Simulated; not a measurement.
Input (CCSD(T)/def2-SVPD):

Input:
```yaml
crystal:
  periodic: [false, false, false]
  atoms:
    - {symbol: In, position_ang: [0.00000000, 0.00000000, 0.00000000]}
    - {symbol: I, position_ang: [-0.00000000, -0.00000000, -2.56752908]}
    - {symbol: I, position_ang: [0.00000000, 0.00000000, 2.56752908]}
basis:
  gaussian:
    orbitals: def2-SVPD
total_charge: 1
magnetization: {spin_polarized: false}
correlation: {method: ccsd_t, electrons: outside_noble_gas}
output: {forces: true}
```

End of the output:

```
1310 factors; integrals over basis functions are off by at most 2.4e-4 eV
mean field: 0.60 GiB planned
mean field evaluation 1: about -21287.7526 eV, gradient 1.9e1 eV
mean field evaluation 2: about -21287.8507 eV, gradient 1.9e1 eV
mean field evaluation 4: about -21289.3090 eV, gradient 1.2e0 eV
mean field evaluation 8: about -21289.3237 eV, gradient 2.1e-5 eV
mean field evaluation 16: about -21289.1577 eV, gradient 1.1e0 eV
mean field -21289.32372187 eV, -782.3682163567 hartree, gradient 3.3e-6 eV, S^2 0.000000; 0 other end points of the search recorded, 0 dependent functions left out
27 core orbitals not correlated
reference -21289.32372187 eV, -782.3682163567 hartree; 8, 8 occupied and 67, 67 virtual orbitals, 1310 factors
densities: 0.43 GiB planned
second order -6.37677073 eV of doubles, -0.00000000 eV of singles
coupled cluster: 0.30 GiB planned
cycle   1  -6.79855432 eV  change   -4.2e-1 eV  update   7.8e-2
cycle   2  -6.96370381 eV  change   -1.7e-1 eV  update   2.5e-2
cycle   3  -7.00318014 eV  change   -3.9e-2 eV  update   1.4e-2
cycle   4  -7.00048849 eV  change    2.7e-3 eV  update   3.6e-3
cycle   5  -6.99916867 eV  change    1.3e-3 eV  update   1.1e-3
cycle   6  -6.99908461 eV  change    8.4e-5 eV  update   3.0e-4
cycle   7  -6.99908707 eV  change   -2.5e-6 eV  update   9.2e-5
cycle   8  -6.99910003 eV  change   -1.3e-5 eV  update   3.3e-5
cycle   9  -6.99909764 eV  change    2.4e-6 eV  update   1.1e-5
cycle  10  -6.99909505 eV  change    2.6e-6 eV  update   3.3e-6
perturbative correction -0.24357308 eV, -0.0089511456 hartree
the calculation of the forces begins
Total energy: -21296.56639000 eV, -782.6343795014 hartree
Atom 0 at     0.000000     0.000000     0.000000 Å, force     0.000000     0.000000     0.000000 eV/Å
Atom 1 at    -0.000000    -0.000000    -2.567529 Å, force    -0.000000    -0.000000    -0.478177 eV/Å
Atom 2 at     0.000000     0.000000     2.567529 Å, force    -0.000000     0.000000     0.478177 eV/Å
Dipole moment:    -0.000000     0.000000     0.000000 e Å
```
